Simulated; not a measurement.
Values are calculated unless marked as measured or tabulated.
The carbon ion C2+, configuration [He] 2s1 3s1 (not the ground configuration).

Level of theory: non-relativistic Kohn-Sham, PBE, spin-polarised, spherical densities, point nucleus; open shells are filled with parallel spins first (a radial shooting solver on a logarithmic mesh with Libxc functionals).

Energy parts (hartree):
| part | energy |
|---|---|
| total | -35.41321 |
| kinetic | 35.35288 |
| electron-nucleus | -77.19173 |
| Hartree | 10.56231 |
| exchange-correlation | -4.13668 |

Orbitals (lengths in bohr, moments of r in powers of bohr):
orbital	occ.	eigenvalue (hartree)	<r>	<1/r>	<r^2>	<r^4>
1s up	1	-11.83075	0.2696	5.660	0.09838	0.02547
1s down	1	-11.78488	0.2695	5.658	0.09821	0.02524
2s up	1	-1.79750	1.286	1.132	1.943	6.514
2p up	0	-1.49504	1.212	1.050	1.789	6.320
3s up	1	-0.58612	3.385	0.4152	12.94	243.2

The highest occupied level is 3s up at -15.949 eV. The configuration is held as typed, so some empty levels lie below it. Virial ratio -V/T = 2.00171. The density falls to 0.001 e/bohr^3 at r = 4.27 bohr. Summed over all electrons, <r^2> = 15.08 bohr^2, which gives a Langevin (diamagnetic) susceptibility term of -11.9 x 10^-6 cm^3/mol. The spin density at the nucleus is 5.825 e/bohr^3 (1s 0.090, 2s 4.807, 3s 0.927), a Fermi contact field of 305 T. The electron density at the nucleus is 128.5 e/bohr^3. Spin moment in Bohr magnetons: 2.

Cost: the run behind this needed 0.07 s of wall time on one thread (processor not recorded).
